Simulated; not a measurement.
Geometry optimisation, RHF/6-31G*.

input.yaml

```yaml
crystal:
  periodic: [false, false, false]
  atoms:
    - { symbol: C, position_ang: [-1.8026, -0.045, -0.0789] }
    - { symbol: "N", position_ang: [-0.5561, 0.441, 0.4209] }
    - { symbol: C, position_ang: [0.5146, -0.259, -0.2652] }
    - { symbol: O, position_ang: [0.6784, 0.1145, -1.6092] }
    - { symbol: Al, position_ang: [2.295, 0.2528, 0.5615] }
    - { symbol: H, position_ang: [-1.975, 0.3219, -1.1524] }
    - { symbol: H, position_ang: [-2.6352, 0.4837, 0.4998] }
    - { symbol: H, position_ang: [-1.9223, -1.0864, -0.0073] }
    - { symbol: H, position_ang: [-0.523, 0.2056, 1.4794] }
    - { symbol: H, position_ang: [0.4537, -1.3647, -0.1018] }
    - { symbol: H, position_ang: [0.1119, -0.598, -2.0939] }
    - { symbol: H, position_ang: [2.6105, -0.2706, 2.0692] }
    - { symbol: H, position_ang: [2.7706, 1.7694, 0.2928] }
basis:
  gaussian: { orbitals: "6-31G*" }
hamiltonian:
  xc: hf
relax:
  f_tol: 0.015
  max_steps: 40
output:
  orbitals: {}
```

Launched with:

```bash
$ dft run input.yaml --threads 1 --pin off --max-ram 2048MiB --backend cpu --events-out ev --progress --plain --runs-dir out
```

Q: Where does it end, and by what steps?

A: The forces met the threshold. After 25 steps the energy has fallen by 1.607 eV; H6 moved furthest, 1.40 Å. Joined: N2–Al5 (2.86 → 2.03 Å).

| step | energy less start (eV) | largest force component (eV/Å) | accepted |
| --- | --- | --- | --- |
| 0 | 0.0000 | 3.744 | yes |
| 1 | -1.0489 | 1.192 | yes |
| 2 | -1.1540 | 0.334 | yes |
| 3 | -1.1667 | 0.089 | yes |
| 4 | -1.1738 | 0.212 | yes |
| 5 | -1.1751 | 0.383 | yes |
| 6 | -1.1984 | 0.191 | yes |
| 7 | -1.2109 | 0.204 | yes |
| 8 | -1.2178 | 0.201 | yes |
| 9 | -1.2238 | 0.188 | yes |
| 10 | -1.2649 | 0.442 | yes |
| 11 | -1.3171 | 0.559 | yes |
| 12 | -1.3912 | 0.534 | yes |
| 13 | -1.4607 | 0.540 | yes |
| 14 | -1.5080 | 0.451 | yes |
| 15 | -1.5406 | 0.261 | yes |
| 16 | -1.5509 | 0.587 | yes |
| 17 | -1.5728 | 0.311 | yes |
| 18 | -1.5803 | 0.593 | yes |
| 19 | -1.5937 | 0.317 | yes |
| 20 | -1.5991 | 0.188 | yes |
| 21 | -1.6034 | 0.127 | yes |
| 22 | -1.6054 | 0.091 | yes |
| 23 | -1.6064 | 0.043 | yes |
| 24 | -1.6066 | 0.016 | yes |
| 25 | -1.6066 | 0.010 | yes |

```xyz
13
Properties=species:S:1:pos:R:3
C -1.424 0.483 -0.001
N -0.271 -0.223 0.558
C 0.810 -0.734 -0.428
O 0.433 -0.615 -1.753
Al 1.541 0.676 0.723
H -1.087 1.281 -0.644
H -2.000 0.909 0.811
H -2.064 -0.175 -0.579
H -0.573 -0.938 1.192
H 0.997 -1.765 -0.154
H -0.139 -1.328 -2.005
H 2.348 0.198 2.007
H 1.449 2.198 0.288
```

Run time: 69 s on 1 thread of Arm Neoverse V2, with other jobs on the host, peak memory 0.18 GiB.
